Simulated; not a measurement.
Cartesian coordinates (Å):
```xyz
7

C     -0.9616     0.1674    -0.0007
S      0.3038    -0.7341    -0.9616
C      1.6755    -0.3391    -0.0656
N      2.6504    -0.0864     0.5317
H     -0.7522     1.2422    -0.0101
H     -1.0071    -0.2171     1.0235
H     -1.9088    -0.0329    -0.5172
```
Charge 0, multiplicity 1.

The numbers are results of frozen-core CCSD(T)/cc-pVTZ // PBE-D3(BJ)/def2-TZVP, not measurements.

```
Item                           Result
----------------------  -------------
HF energy               -529.50292 Ha
MP2 correlation energy    -0.69080 Ha
```

Estimate the CCSD correlation energy, the (T) correction, the total energy and the T1 diagnostic.


```json
{
  "CCSD correlation energy": "-0.71388 Ha",
  "(T) correction": "-0.03660 Ha",
  "CCSD(T) total energy": "-530.25341 Ha",
  "T1 diagnostic": "0.014"
}
```
